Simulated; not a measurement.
Reactions of C6H17NO3Zr (`C[O][Zr]([OH])([NH]C(C)(C)C)[O]C`).

Program: an electronic-structure code. Geometries: PBE0-D4/def2-TZVP. ΔE: electronic, gas phase. CCSD(T)/CBS is the MP2 limit (def2-TZVPP, def2-QZVPP) plus CCSD(T) − MP2 in def2-TZVPP, frozen cores. This one scheme is used for every species. Triplets are unrestricted, without spin–orbit coupling. def2 core potentials past Kr. For Se, Zr outer-core shells are correlated without core-valence functions, which leaves a few kJ/mol of doubt a bond. Scalar relativity is left out up to krypton. Each species was taken in one conformer, which may not be the lowest.

(1) Order these by ΔE at CCSD(T)/CBS, lowest first. (An estimate is asked.)
A. `C[O][Zr]([OH])([NH]C(C)(C)C)[O]C` + `CC(C)N` → `C[O][Zr]([OH])([NH]C(C)C)[O]C` + `CC(C)(C)N`
B. `C[O][Zr]([OH])([NH]C(C)(C)C)[O]C` + H₂Se → `C[O][Zr]([OH])([SeH])[O]C` + `CC(C)(C)N`
C. `C[O][Zr]([OH])([NH]C(C)(C)C)[O]C` → `[CH2]` (triplet) + `C[O][Zr]([OH])([NH]C(C)C)[O]C`
D. `C[O][Zr]([OH])([NH]C(C)(C)C)[O]C` + `CC(=O)[SeH]` → `C[Se]C(C)=O` + `C[O][Zr]([OH])([NH]C(C)C)[O]C`
E. `C[O][Zr]([OH])([NH]C(C)(C)C)[O]C` + `CC(=N)N` → `CNC(C)=N` + `C[O][Zr]([OH])([NH]C(C)C)[O]C`

Largest T1 diagnostic: 0.015, for `C[O][Zr]([OH])([SeH])[O]C`.

Results:

(1) B (-0.52 eV), A (+0.03 eV), D (+0.16 eV), E (+0.35 eV), C (+4.67 eV).

Wall-clock times of runs on species here: PBE0-D4/def2-TZVP vibrational analysis (7 runs), 1.9 s to 5.1 min each. They ran on 2 to 4 threads of various AMD EPYC and Arm Neoverse processors (where recorded), plus one NVIDIA H100 GPU for one of the runs. Some shared hosts and GPUs; development build.
